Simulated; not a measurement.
The numbers below are computed, except where a source is named.
Ca, configuration [Ne] 3s1.5 3p6 4s2 5s0.5 (fractional occupations, a model configuration). Level of theory: Dirac Kohn-Sham, exchange-only PBE, spin-unpolarised, spherical densities, finite nucleus; Fermi nuclear charge, rms radius 3.4776 fm (a radial shooting solver on a logarithmic mesh with Libxc functionals).

Normalised radial functions P(r) = r R(r) (large component), r in bohr:

| r | 4s1/2 |
|---|---|
| 0.01351 | 0.0586 |
| 0.01831 | 0.0712 |
| 0.02482 | 0.0830 |
| 0.03363 | 0.0907 |
| 0.04595 | 0.0892 |
| 0.06227 | 0.0720 |
| 0.0844 | 0.0333 |
| 0.1144 | -0.0276 |
| 0.155 | -0.0997 |
| 0.2101 | -0.1551 |
| 0.2847 | -0.1526 |
| 0.389 | -0.0585 |
| 0.5272 | 0.1040 |
| 0.7145 | 0.2483 |
| 0.9683 | 0.2545 |
| 1.312 | 0.0629 |
| 1.779 | -0.2472 |
| 2.43 | -0.5116 |
| 3.293 | -0.5796 |
| 4.463 | -0.4463 |
| 6.048 | -0.2392 |
| 8.197 | -0.0844 |
| 11.11 | -0.0175 |
| 15.18 | -0.0017 |
| 20.57 | -0.0001 |
| 27.88 | 0.0000 |
| 37.78 | 0.0000 |

4s1/2: eigenvalue -5.113 eV, 3 radial nodes at r = 0.101, 0.438, 1.40 bohr, <r> = 3.67 bohr, 90 % of the charge inside 5.50 bohr.

The calculation behind this took 0.13 s on one thread (processor not recorded).
